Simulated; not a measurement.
`CC#CS[SiH3]` and `CC#C[SiH3]` differ in one atom or group.

PBE0-D4/def2-TZVP geometries, multiplicity 1.

```json
{"property": "HOMO–LUMO gap (PBE/def2-TZVPP) / eV", "`CC#CS[SiH3]`": "4.48"}
{"property": "LUMO energy (PBE0/def2-TZVPP) / eV", "`CC#CS[SiH3]`": "-0.08"}
{"property": "HOMO energy (B3LYP/def2-TZVPP) / eV", "`CC#CS[SiH3]`": "-6.33"}
{"property": "HOMO–LUMO gap (ωB97M-V/def2-TZVPP) / eV", "`CC#CS[SiH3]`": "10.32"}
{"property": "LUMO energy (PBE/def2-TZVPP) / eV", "`CC#CS[SiH3]`": "-0.97"}
{"property": "size of the dipole moment (B3LYP/def2-TZVPP) / D", "`CC#CS[SiH3]`": "1.46"}
```

**Question.** What does the change do to each property? (An estimate is asked.)

**Answer.** Computed: 
```csv
property,`CC#C[SiH3]`,shift
HOMO–LUMO gap (PBE/def2-TZVPP) / eV,5.85,1.37
LUMO energy (PBE0/def2-TZVPP) / eV,0.24,0.32
HOMO energy (B3LYP/def2-TZVPP) / eV,-7.49,-1.16
HOMO–LUMO gap (ωB97M-V/def2-TZVPP) / eV,12.16,1.84
LUMO energy (PBE/def2-TZVPP) / eV,-0.69,0.28
size of the dipole moment (B3LYP/def2-TZVPP) / D,1.63,0.17
```

With PBE0 the HOMO falls by 1.17 eV and the LUMO rises by 0.32 eV, so the gap widens by about 1.49 eV. PBE moves the HOMO by -1.09 eV and ωB97M-V by -1.31 eV. Dipoles are sizes alone; their direction can turn.

B3LYP here is the variant with VWN-RPA as its local correlation; programs differ in this.

Positive LUMOs are unbound, so they and the gaps depend on the basis.

Wall-clock times of runs on species here (10 to 11 atoms): PBE0-D4/def2-TZVPP single point (2 runs), 3.2 to 3.3 s each on 2 to 4 threads; B97M-V/def2-TZVPP single point, 12 s on 2 threads; PBE0-D4/def2-TZVP relaxation (2 runs), 24 to 40 s each on 2 to 4 threads; PBE0-D4/def2-TZVP vibrational analysis, 2.7 min on 2 threads. The processor was Arm Neoverse V1. The hosts were shared, and the program was a development build.
